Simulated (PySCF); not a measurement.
Isomers of C6H14S, one conformer each; single-point electronic energies without zero-point terms and without any empirical dispersion term.

Level: CAM-B3LYP/def2-SVPD in PySCF, non-relativistic, each on one gas-phase PBE0-D3(BJ)/def2-SVP geometry that isn't relaxed in the solvent. The solvent is an IEF-PCM continuum (Bondi radii, 1.10 Å for H, scaled by 1.2). Specific hydrogen bonds and non-electrostatic terms are outside this model.

```csv
isomer,"relative energy, gas (kcal/mol)",dipole (D)
`CCSC(C)(C)C` (tert-butyl ethyl sulfide),0.0,1.65
`CCS[C@H](C)CC` (2-(ethylthio)butane),1.4,1.65
```

Problem. How do the relative energies look in methanol (ε = 32.61)?

Solution. 
```tsv
isomer	relative energy, solvent (kcal/mol)	E(solvent) − E(gas) (kcal/mol)	dipole in solvent (D)
`CCSC(C)(C)C` (tert-butyl ethyl sulfide)	0.0	-3.4	2.57
`CCS[C@H](C)CC` (2-(ethylthio)butane)	1.5	-3.3	2.54
```

The order is unchanged. Conformers: `[CH3:1][CH2:2][S:3][C:4]([CH3:5])([CH3:6])[CH3:7]` with C1–C2–S3–C4 179°; `[CH3:1][CH2:2][S:3][C@H:4]([CH3:5])[CH2:6][CH3:7]` with C1–C2–S3–C4 -77°, C2–S3–C4–C5 -82°, S3–C4–C6–C7 -68°. The gains span 0.1 kcal/mol, the gas-phase energies 1.4 kcal/mol.

Run times: 4 timed runs behind this (TDDFT CAM-B3LYP/def2-SVPD; inputs of 21 atoms) took 72 s to 2.1 min of wall time each, on one thread of Arm Neoverse V1 (where recorded). Some hosts were shared with other jobs.
